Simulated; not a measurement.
Basis-set series for C₁₁H₁₃FZr (`[CH3][Zr]12345678([F])([C@H]9[C@@H]1[C@@H]2[C@@H]3[C@H]94)[C@H]1[C@@H]5[C@@H]6[C@@H]7[C@H]18`). Total charge 0; spin multiplicity 1. Zr takes the def2 core potential. Geometry: relaxed with PBE0-D4/def2-TZVP.

| functional | basis | functions | energy (Eh) | HOMO (eV) | LUMO (eV) |
| --- | --- | --- | --- | --- | --- |
| PBE0-D4 | def2-TZVPP | 610 | -573.64813 | -6.90 | -0.91 |
| PBE0-D4 | def2-QZVPP | 1155 | -573.67870 | -6.91 | -0.92 |
| ωB97M-V | def2-TZVPP | 610 | -573.96234 | -8.95 | 1.09 |
| ωB97M-V | def2-QZVPP | 1155 | -573.99097 | -8.95 | 0.71 |

(1) Give the rows for def2-SVP. (Best estimate.)

Answers

(1) The calculation gave: 
```
functional     basis  functions  energy (Eh)  HOMO (eV)  LUMO (eV)
   PBE0-D4  def2-SVP        264   -573.06088      -6.96      -0.89
   ωB97M-V  def2-SVP        264   -573.34949      -9.01       1.18
```

Positive LUMOs are unbound and depend on the basis.

Computed with an electronic-structure code.

Wall times of runs on this molecule (26 atoms): PBE0-D4/def2-SVP single point, 4.1 s on 11 threads; PBE0-D4/def2-TZVP relaxation, 70 s on one NVIDIA H100 GPU, with 11 threads. The processor was AMD EPYC 7R13. The hosts were shared, so the times are rough. The program was a development build.
